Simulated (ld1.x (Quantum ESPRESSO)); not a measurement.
# Configuration tests for samarium (TM)

ld1.x (Quantum ESPRESSO) 7.5 input, shortened:

```
&input
   title='Sm', zed=62., rel=1, dft='PZ', iswitch=3,
   config='[Xe] 4f6 5d0 6s1.5 6p0.5'
 /
 &inputp
   pseudotype=2, tm=.true., lloc=-2, rcloc=2.95,
   nlcc=.true., rcore=0.60
 /
4
5S  1  0   2.00   0.00  2.05  2.05  0.0
5P  2  1   6.00   0.00  1.70  1.70  0.0
5D  3  2   0.00   0.00  3.05  3.05  0.0
4F  4  3   6.00   0.00  1.20  1.20  0.0
 &test
   configts(1)='4f6 5s2 5p6 5d0 6s1.5 6p0.5'
 /
```

Occupied shells without a wave of their own: 6p, 6s. They enter only through the test configuration that unscreens the potential, and ld1.x also counts them in the model core charge.

Energies are relative to the spin-unpolarised reference configuration 4f6 5s2 5p6 5d0 6s1.5 6p0.5; without spin polarisation the order of configurations can differ from experiment. Spin-polarised rows fill each open shell by Hund’s rule, majority spin first. Not all tests gave a result: 1 of 9 tests not solved or not reliable.

ld1.x takes every shell without a wave as core, so the model core holds the 6p, 6s electrons as well and exchange and correlation see them twice. This cancels in the reference configuration, but the file is broken for other ones, and its errors say nothing about a proper core correction.

```csv
valence configuration,charge,ΔE all-electron (eV),error AE − PS (meV)
4f6 5s2 5p6 5d0 6s2 6p0,0,-1.251,-67
4f6 5s2 5p6 5d0 6s1 6p0,+1,4.900,+42
4f6 5s2 5p6 5d0 6s0 6p0,+2,16.194,-101
4f5 5s2 5p6 5d1 6s1 6p0,+1,8.409,-324
4f6 5s1 5p6 5d0 6s2 6p0,+1,47.633,-207
4f6 5s2 5p6 5d1 6s1 6p0,0,0.764,+81
4f6 5s2 5p6 5d0 6s1.5 6p0.5 (spin-polarised),0,-5.734,+413
4f6 5s2 5p6 5d0 6s2 6p0 (spin-polarised),0,-6.801,+376
```

The run behind this took 3.1 s (wall time) on one thread (processor not recorded).
